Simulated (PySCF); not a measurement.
Several molecules and their computed UV-vis stick spectra, shuffled. Computed, not measured: TDDFT wB97X-D/def2-SVPD, vertical, gas phase, core orbitals frozen in the response (PySCF 2.14.0, density-fitted response routines). Geometries: GFN2-xTB; one conformer of each isolated species. Triplets are in the Tamm–Dancoff approximation.

A. `O=P(O)(O)c1ccsc1`
B. `C(C(=S)OC)C=C`
C. `C#Cc1pcpc([SiH3])p1`

Lowest singlet levels (six at most, fewer where fewer were computed) with oscillator strengths:

1. 3.47 eV (f 0.007); 3.58 eV (f 0.002); 3.64 eV (f 0.020); 3.75 eV (f 0.000); 3.82 eV (f 0.001); 3.84 eV (f 0.173); T1 2.37 eV
2. 5.86 eV (f 0.060); 6.01 eV (f 0.094); 6.55 eV (f 0.002); 6.65 eV (f 0.001); 7.32 eV (f 0.070); 7.33 eV (f 0.003); T1 3.97 eV
3. 3.41 eV (f 0.001); 5.70 eV (f 0.225); 6.00 eV (f 0.033); 6.55 eV (f 0.057); 6.79 eV (f 0.015); 6.81 eV (f 0.039); T1 3.07 eV

Question: Which spectrum belongs to which structure?

Answer: 1 = C, 2 = A, 3 = B.
- A: S1 at 5.86 eV, HOMO→LUMO (76%), HOMO-1→LUMO (16%); Löwdin shares by element: HOMO carbon 86%; LUMO carbon 57% or more, sulfur 23% (atoms not listed hold the other 20%); HOMO -9.29 and LUMO 0.76 eV.
- B: S1 at 3.41 eV, HOMO→LUMO (96%); S1 has the pattern of n→π* at C=S; HOMO -8.41 and LUMO 0.30 eV.
- C: S1 at 3.47 eV, HOMO→LUMO+1 (68%), HOMO-3→LUMO (28%); Löwdin shares by element: HOMO carbon 55% or more, phosphorus 13% or more (atoms not listed hold the other 32%); LUMO phosphorus 36% or more, carbon 28% or more (atoms not listed hold the other 36%); HOMO -8.76 and LUMO -1.43 eV.
B and C have S1 within 0.07 eV of each other; their strongest listed levels stand at 5.70 eV (f 0.225) and 3.84 eV (f 0.173).

Time and hardware: 3 timed runs behind this (TDDFT wB97X-D/def2-SVPD; inputs of 14 to 15 atoms) needed 45 s to 2.1 min of wall time each, on one thread of Arm Neoverse V2 (where recorded). Some hosts were shared with other jobs.
